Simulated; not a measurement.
Results of a calculation; reference values are marked as such.
Ac I, 89 electrons, occupied as [Rn] 6d1 7s2.

Code: a radial shooting solver on a logarithmic mesh with Libxc functionals. Model: scalar-relativistic Kohn-Sham, Wu-Cohen GGA, spin-polarised, spherical densities, finite nucleus; open shells are filled with parallel spins first (spin-orbit coupling, left out, can overturn this in heavy ions); Fermi nuclear charge, rms radius 5.6697 fm.

Energy parts (eV):
part                       energy
total                  -699058.78
kinetic                 810555.44
electron-nucleus      -1759743.88
Hartree                 262186.88
exchange-correlation    -12057.23

Orbitals (lengths in bohr, moments of r in powers of bohr; r(90%) holds 90 % of the orbital's charge):
[
 {"orbital": "1s down", "occ.": "1", "eigenvalue (eV)": "-106981.3", "<r>": "0.01433", "r(90%)": "0.0265", "<r^2>": "0.0002874", "<r^4>": "2.335e-07"},
 {"orbital": "1s up", "occ.": "1", "eigenvalue (eV)": "-106981.3", "<r>": "0.01433", "r(90%)": "0.0265", "<r^2>": "0.0002874", "<r^4>": "2.335e-07"},
 {"orbital": "2s up", "occ.": "1", "eigenvalue (eV)": "-19751.85", "<r>": "0.06022", "r(90%)": "0.0939", "<r^2>": "0.004312", "<r^4>": "0.00003249"},
 {"orbital": "2s down", "occ.": "1", "eigenvalue (eV)": "-19751.84", "<r>": "0.06022", "r(90%)": "0.0939", "<r^2>": "0.004312", "<r^4>": "0.00003249"},
 {"orbital": "2p up", "occ.": "3", "eigenvalue (eV)": "-16599.33", "<r>": "0.05562", "r(90%)": "0.0909", "<r^2>": "0.003791", "<r^4>": "0.00002864"},
 {"orbital": "2p down", "occ.": "3", "eigenvalue (eV)": "-16599.32", "<r>": "0.05562", "r(90%)": "0.0909", "<r^2>": "0.003791", "<r^4>": "0.00002864"},
 {"orbital": "3s up", "occ.": "1", "eigenvalue (eV)": "-4925.630", "<r>": "0.1553", "r(90%)": "0.228", "<r^2>": "0.02762", "<r^4>": "0.001150"},
 {"orbital": "3s down", "occ.": "1", "eigenvalue (eV)": "-4925.626", "<r>": "0.1553", "r(90%)": "0.228", "<r^2>": "0.02762", "<r^4>": "0.001150"},
 {"orbital": "3p up", "occ.": "3", "eigenvalue (eV)": "-4042.220", "<r>": "0.1588", "r(90%)": "0.238", "<r^2>": "0.02926", "<r^4>": "0.001339"},
 {"orbital": "3p down", "occ.": "3", "eigenvalue (eV)": "-4042.215", "<r>": "0.1588", "r(90%)": "0.238", "<r^2>": "0.02926", "<r^4>": "0.001339"},
 {"orbital": "3d up", "occ.": "5", "eigenvalue (eV)": "-3233.280", "<r>": "0.1442", "r(90%)": "0.223", "<r^2>": "0.02431", "<r^4>": "0.001031"},
 {"orbital": "3d down", "occ.": "5", "eigenvalue (eV)": "-3233.273", "<r>": "0.1442", "r(90%)": "0.223", "<r^2>": "0.02431", "<r^4>": "0.001031"},
 {"orbital": "4s up", "occ.": "1", "eigenvalue (eV)": "-1223.585", "<r>": "0.3379", "r(90%)": "0.483", "<r^2>": "0.1287", "<r^4>": "0.02374"},
 {"orbital": "4s down", "occ.": "1", "eigenvalue (eV)": "-1223.577", "<r>": "0.3379", "r(90%)": "0.483", "<r^2>": "0.1287", "<r^4>": "0.02374"},
 {"orbital": "4p up", "occ.": "3", "eigenvalue (eV)": "-934.4563", "<r>": "0.3625", "r(90%)": "0.524", "<r^2>": "0.1492", "<r^4>": "0.03254"},
 {"orbital": "4p down", "occ.": "3", "eigenvalue (eV)": "-934.4483", "<r>": "0.3625", "r(90%)": "0.524", "<r^2>": "0.1492", "<r^4>": "0.03254"},
 {"orbital": "4d up", "occ.": "5", "eigenvalue (eV)": "-629.2092", "<r>": "0.3774", "r(90%)": "0.559", "<r^2>": "0.1639", "<r^4>": "0.04159"},
 {"orbital": "4d down", "occ.": "5", "eigenvalue (eV)": "-629.1998", "<r>": "0.3774", "r(90%)": "0.559", "<r^2>": "0.1639", "<r^4>": "0.04158"},
 {"orbital": "4f up", "occ.": "7", "eigenvalue (eV)": "-300.7975", "<r>": "0.3787", "r(90%)": "0.590", "<r^2>": "0.1688", "<r^4>": "0.05185"},
 {"orbital": "4f down", "occ.": "7", "eigenvalue (eV)": "-300.7872", "<r>": "0.3787", "r(90%)": "0.590", "<r^2>": "0.1688", "<r^4>": "0.05185"},
 {"orbital": "5s up", "occ.": "1", "eigenvalue (eV)": "-262.4266", "<r>": "0.7142", "r(90%)": "1.01", "<r^2>": "0.5700", "<r^4>": "0.4573"},
 {"orbital": "5s down", "occ.": "1", "eigenvalue (eV)": "-262.3962", "<r>": "0.7142", "r(90%)": "1.01", "<r^2>": "0.5700", "<r^4>": "0.4573"},
 {"orbital": "5p up", "occ.": "3", "eigenvalue (eV)": "-175.0871", "<r>": "0.8046", "r(90%)": "1.15", "<r^2>": "0.7266", "<r^4>": "0.7584"},
 {"orbital": "5p down", "occ.": "3", "eigenvalue (eV)": "-175.0578", "<r>": "0.8046", "r(90%)": "1.15", "<r^2>": "0.7266", "<r^4>": "0.7583"},
 {"orbital": "5d up", "occ.": "5", "eigenvalue (eV)": "-80.0821", "<r>": "0.9609", "r(90%)": "1.40", "<r^2>": "1.050", "<r^4>": "1.689"},
 {"orbital": "5d down", "occ.": "5", "eigenvalue (eV)": "-80.0524", "<r>": "0.9608", "r(90%)": "1.40", "<r^2>": "1.050", "<r^4>": "1.687"},
 {"orbital": "6s up", "occ.": "1", "eigenvalue (eV)": "-40.6105", "<r>": "1.601", "r(90%)": "2.28", "<r^2>": "2.865", "<r^4>": "11.83"},
 {"orbital": "6s down", "occ.": "1", "eigenvalue (eV)": "-40.4583", "<r>": "1.598", "r(90%)": "2.27", "<r^2>": "2.851", "<r^4>": "11.70"},
 {"orbital": "6p up", "occ.": "3", "eigenvalue (eV)": "-20.2421", "<r>": "1.980", "r(90%)": "2.86", "<r^2>": "4.417", "<r^4>": "29.45"},
 {"orbital": "6p down", "occ.": "3", "eigenvalue (eV)": "-19.9547", "<r>": "1.972", "r(90%)": "2.85", "<r^2>": "4.379", "<r^4>": "28.92"},
 {"orbital": "7s up", "occ.": "1", "eigenvalue (eV)": "-4.1467", "<r>": "4.275", "r(90%)": "6.19", "<r^2>": "20.57", "<r^4>": "642.5"},
 {"orbital": "7s down", "occ.": "1", "eigenvalue (eV)": "-3.7427", "<r>": "4.346", "r(90%)": "6.33", "<r^2>": "21.32", "<r^4>": "699.9"},
 {"orbital": "6d up", "occ.": "1", "eigenvalue (eV)": "-2.4606", "<r>": "3.510", "r(90%)": "5.49", "<r^2>": "14.61", "<r^4>": "403.2"},
 {"orbital": "6d down", "occ.": "0", "eigenvalue (eV)": "-2.0242", "<r>": "3.575", "r(90%)": "5.65", "<r^2>": "15.31", "<r^4>": "461.0"}
]

The highest occupied level is 6d up at -2.461 eV. The spin density at the nucleus is -1.041 e/bohr^3 (1s 0.009, 2s -0.176, 3s -0.008, 4s 0.136, 5s -0.107, 6s -6.001, 7s 5.107).

The calculation behind this took 0.42 s (wall time) on one thread (processor not recorded).
